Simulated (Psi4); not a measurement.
CrF₂O₂, triplet (typed; the unrestricted solution is spin-contaminated), geometry from GFN2-xTB of the parent state (such geometries of metal compounds can be far from the true shape) (another spin typed on purpose, not shown lowest).

Here is a job for Psi4.
```
memory 2 GB

molecule mol {
0 3
  Cr    0.052098   -0.009182    0.017120
  O     1.235119   -0.334455   -0.927286
  O     0.502059    0.028293    1.498124
  F    -0.567081    1.486993   -0.393793
  F    -1.116006   -1.190364   -0.159271
}

set basis sto-3g
set reference uhf

energy('scf')
print_variables()
```

Question: What does this run give for the <S^2>, dipole moment?

Answer: 
- <S^2>: 2.364
- dipole moment: 0.64 D

These values belong to the state on which the SCF converged, which isn't shown to be the lowest.
